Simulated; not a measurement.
Reactions of C3H10Ge (`C[CH2][GeH2][CH3]`).

Isolated molecules relaxed with PBE0-D4/def2-TZVP; ΔE leaves out vibrations. CCSD(T)/CBS is the MP2 limit (def2-TZVPP, def2-QZVPP) plus CCSD(T) − MP2 in def2-TZVPP, frozen cores. This one scheme is used for every species. Functionals use def2-TZVPP. B3LYP here is the variant with VWN-RPA as its local correlation; programs differ in this. Triplets are unrestricted, without spin–orbit coupling. def2 core potentials past Kr. For Br, Ge, Te outer-core shells are correlated without core-valence functions, which leaves a few kJ/mol of doubt a bond. Scalar relativity is left out up to krypton. One conformer a species, not always the lowest.

```
                                                    reaction  CCSD(T)/CBS(def2) (kJ/mol)
 `C[CH2][GeH2][CH3]` + `OB(O)S` → `CCSB(O)O` + `[CH3][GeH3]`                          22
                      `C[CH2][GeH2][CH3]` → `CCC` + `[GeH2]`                           ?
                   `C[CH2][GeH2][CH3]` → `CC` + `[CH3][GeH]`                           ?
      `C[CH2][GeH2][CH3]` + H₂Te → `[CH3][GeH2][TeH]` + `CC`                         -90
     `C[CH2][GeH2][CH3]` + SiH₄ → `C[CH2][GeH2][SiH3]` + CH₄                         -34
         `C[CH2][GeH2][CH3]` + H–F → `[CH3][GeH2][F]` + `CC`                         -77
        `C[CH2][GeH2][CH3]` + HBr → `[CH3][GeH2][Br]` + `CC`                        -106
                      `C[CH2][GeH2][CH3]` → `C[CH](C)[GeH3]`                          31
    `C[CH2][GeH2][CH3]` → `C[CH2][GeH3]` + `[CH2]` (triplet)                           ?
`C[CH2][GeH2][CH3]` → `[CH3][GeH2][CH3]` + `[CH2]` (triplet)                         427
```

**Question.** Fill in the missing values. (An estimate is asked.)

**Answer.** The calculation gave: `C[CH2][GeH2][CH3]` → `CCC` + `[GeH2]`: +182.7 kJ/mol; `C[CH2][GeH2][CH3]` → `CC` + `[CH3][GeH]`: +146.8 kJ/mol; `C[CH2][GeH2][CH3]` → `C[CH2][GeH3]` + `[CH2]` (triplet): +466.6 kJ/mol.

Largest T1 diagnostic: 0.012, for `OB(O)S`.

Wall times of runs on species here (2 to 14 atoms): PBE0-D4/def2-TZVPP single point (21 runs), 0.15 to 10 s each on 2 to 4 threads, plus one NVIDIA H100 GPU for 2 of the runs; PBE0-D4/def2-TZVP vibrational analysis (19 runs), 1.2 s to 12 min each on 2 to 4 threads. They ran on various AMD EPYC and Arm Neoverse processors (where recorded). Some hosts and some GPUs were shared with other jobs. The program was a development build.
